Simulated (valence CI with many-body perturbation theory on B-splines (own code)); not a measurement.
Results of a calculation; reference values are marked as such.
Rg XCVIII: what the settings do

Level of theory: relativistic CI+MBPT: four valence electrons over a frozen Dirac-Fock core [Ne], a basis of 6 s, 6 p, 5 d, 3 f, 1 g functions for each j, with the one-electron correlation potential Σ1 (screened to all orders), the two-electron term Σ2, the three-electron term Σ3, Breit, model QED; selected single and double excitations, second order for the rest, scaled by the run's own slope (own B-spline code, finite nucleus).

No measured spectrum was set against this ion. As an estimate, large intervals hold to a few tenths of a per cent, small ones and those within an open d or f shell to about a per cent. The start configuration was taken from a lighter ion of the sequence.

The reference run has the lowest level (3s^2 3p1/2^2) J=0 and an ionisation energy of 18852.5 eV. Its largest variational space holds 9998 state functions.

Levels are named by their leading jj configuration (3d3/2^4 stands for four electrons in 3d with j = 3/2), which in mixed levels can hold well under half, so a name can repeat and another be missing.

Changed runs:
A. highest l with Σ1, explicit Σ2 and valence Breit (higher l get mean screening factors) 3 → 1; Breit term on → off; QED terms on → off
B. Davidson tolerance 2e-05 → 0.0003
C. size limit of the variational space 10000 → 1500; second order for the rest on → off
D. logarithmic knot step 0.27 → 1.1 (bad on purpose)

Excitation energies of the reference run in Ry, and shifts in cm⁻¹:

```tsv
Level	Reference	A	B	C	D
(3s^2 3p1/2 3p3/2) J=1	208.15	+265912	0	+1144	+5897
(3s^2 3p1/2 3p3/2) J=2	209.09	+281456	0	+1958	+5865
(3s 3p1/2^2 3p3/2) J=2	232.30	+256079	0	+2116	-28581
(3s 3p1/2^2 3p3/2) J=1	234.84	+246250	0	+1633	-19335
(3s^2 3p1/2 3d3/2) J=2	235.25	+275237	0	+2455	+4180
(3s^2 3p1/2 3d3/2) J=1	242.16	+252100	0	+1907	-5175
(3s 3p1/2^2 3d3/2) J=1	260.08	+227526	0	+1040	-30358
(3s 3p1/2^2 3d3/2) J=2	261.10	+240622	0	+2184	-30404
(3s^2 3p1/2 3d5/2) J=2	276.26	+318331	0	+2707	+4939
(3s^2 3p1/2 3d5/2) J=3	276.62	+343313	0	+1630	+5089
(3s 3p1/2^2 3d5/2) J=3	300.50	+312055	0	+1305	-30413
(3s 3p1/2^2 3d5/2) J=2	302.44	+297970	0	+2380	-30508
Ionisation energy (eV)	18852.5	+58.6	0	-0.002	+0.7
```

No effect on these energies: B.

Timing: 5 timed runs behind this took 7.4 to 13 s of wall time each (median 9.9 s), on one thread of Arm Neoverse V1. The hosts were shared with other jobs.
